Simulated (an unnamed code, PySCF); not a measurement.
Reaction R1 → P1, each structure at its B3LYP-D3(BJ)/def2-TZVP stationary point, reached from a drawn start; harmonic modes at that level show minima.
R1, FGeH7OSi (SMILES F.[SiH3][O][GeH3]) (charge 0, multiplicity 1):
```json
[
 {"atom": "Si", "x (Å)": "1.6257", "y (Å)": "-0.1018", "z (Å)": "-0.1601"},
 {"atom": "O", "x (Å)": "0.0260", "y (Å)": "0.0487", "z (Å)": "0.2438"},
 {"atom": "Ge", "x (Å)": "-1.4690", "y (Å)": "-0.0966", "z (Å)": "-0.7706"},
 {"atom": "H", "x (Å)": "1.9825", "y (Å)": "0.9021", "z (Å)": "-1.1900"},
 {"atom": "H", "x (Å)": "2.4114", "y (Å)": "0.1171", "z (Å)": "1.0694"},
 {"atom": "H", "x (Å)": "1.8828", "y (Å)": "-1.4550", "z (Å)": "-0.7065"},
 {"atom": "H", "x (Å)": "-1.4718", "y (Å)": "-1.5146", "z (Å)": "-1.3597"},
 {"atom": "H", "x (Å)": "-2.6189", "y (Å)": "0.1516", "z (Å)": "0.2042"},
 {"atom": "H", "x (Å)": "-1.3674", "y (Å)": "0.9710", "z (Å)": "-1.8695"},
 {"atom": "F", "x (Å)": "-0.6469", "y (Å)": "0.5856", "z (Å)": "2.7089"},
 {"atom": "H", "x (Å)": "-0.3544", "y (Å)": "0.3918", "z (Å)": "1.8300"}
]
```
P1, FGeH7OSi (SMILES O[SiH3].[F][GeH3]) (charge 0, multiplicity 1):
```xyz
11

F     -0.2859    -0.7990    -1.7244
Ge    -1.8895    -0.2049    -1.2515
H     -2.8687    -1.0741    -2.0485
H     -1.9159     1.2693    -1.6607
H     -1.9745    -0.4274     0.2602
Si     1.6043     0.1872     1.4472
O      1.1803     0.8132    -0.0160
H      2.8255    -0.6521     1.3644
H      0.5162    -0.6488     2.0185
H      1.8532     1.3399     2.3373
H      0.9551     0.1967    -0.7264
```

P less R. No zero-point or thermal terms; no spin–orbit coupling. One arrangement of each flexible species, with no search for the lowest. No counterpoise correction.

The values were computed with the unnamed code (Gaussian basis) for Hartree–Fock, density functionals and correlated methods; PySCF for the D3/D4 terms. No computed number here is a measurement.

Question: Give the reaction energy at the level HF/def2-SVPD.

Answer: -0.12 eV

Question: What is the computed reaction energy (PBE-D3(BJ)/def2-TZVPPD)?

Answer: -0.07 eV

Question: What reaction energy does revPBE-D3(BJ)/def2-TZVPPD give?

Answer: -0.07 eV

The unnamed code is a program for electronic structure.
